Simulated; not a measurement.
Basis-set extrapolation for C2H10BNO (`C[B-](C)([NH3+])O`) (PBE0-D4/def2-TZVP geometry, frozen core, the Gaussian-basis code of the program). Multiplicity 1, RHF reference.

|  | def2-TZVPP | def2-QZVPP |
| --- | --- | --- |
| HF | -235.722053 | -235.733244 |
| MP2 correlation | -0.952307 | -1.017050 |
| CCSD(T) correlation | -1.034933 | not run |

Energies in hartree. Use E(X) = E(∞) + A·exp(−7.88·√X) for Hartree–Fock and E(X) = E(∞) + B·X^(−2.97) for correlation, with X = 3 and 4, and add CCSD(T) minus MP2 of the smaller set to the MP2 limit.

Question: What is the CCSD(T) energy at the basis-set limit?

Answer: HF limit: -235.733244 + (-0.011191) × 0.13774 = -235.73479. MP2 limit: -1.017050 + (-0.064743) × 0.74074 = -1.06501. Higher-order term: -1.034933 − (-0.952307) = -0.08263. Total: -236.88243 hartree, 329.4 kJ/mol below CCSD(T)/def2-TZVPP.

Wall-clock times of runs on this molecule (15 atoms): PBE0-D4/def2-TZVPP single point, 3 s; CCSD(T)/def2-TZVPP single point, 13 min. They ran on 4 threads of Arm Neoverse V2. The hosts were shared with other jobs. The program was a development build.
